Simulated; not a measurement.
The numbers below are computed, except where a source is named.
Ni+, 27 electrons, occupied as [Ar] 3d9. Code: a radial shooting solver on a logarithmic mesh with Libxc functionals. Model: scalar-relativistic Kohn-Sham, LDA (Slater exchange, Perdew-Wang correlation), spin-unpolarised, spherical densities, finite nucleus; Fermi nuclear charge, rms radius 3.7757 fm.

Unscreened Slater integrals over Kohn-Sham orbitals (hartree).

| integral | value |
|---|---|
| F0(3d,3d) | 0.88769 |
| F2(3d,3d) | 0.39271 |
| F4(3d,3d) | 0.24109 |
| F0(3d,3p) | 1.0007 |
| F2(3d,3p) | 0.45731 |
| G1(3d,3p) | 0.56586 |
| G3(3d,3p) | 0.33918 |
| F0(3d,3s) | 1.0223 |
| G2(3d,3s) | 0.42488 |
| F0(3d,2p) | 1.2908 |
| F2(3d,2p) | 0.23448 |
| G1(3d,2p) | 0.17275 |
| G3(3d,2p) | 0.098122 |
| F0(3p,3p) | 1.1515 |
| F2(3p,3p) | 0.57229 |
| F0(3p,3s) | 1.1793 |
| G1(3p,3s) | 0.77843 |
| F0(3p,2p) | 1.5728 |
| F2(3p,2p) | 0.31100 |
| G0(3p,2p) | 0.12020 |
| G2(3p,2p) | 0.12633 |
| F0(3s,3s) | 1.2096 |
| F0(3s,2p) | 1.6151 |
| G1(3s,2p) | 0.13163 |
| F0(2p,2p) | 4.2380 |
| F2(2p,2p) | 1.9970 |

Derived for the open shells (J is the average intra-shell exchange parameter used in DFT+U). 3d: Racah B = F2/49 - 5 F4/441 = 0.005281 hartree, C = 35 F4/441 = 0.01913 hartree, C/B = 3.62, F4/F2 = 0.614, J = (F2 + F4)/14 = 0.04527 hartree.

Run time: the calculation behind this needed 0.11 s of wall time on one thread (processor not recorded).
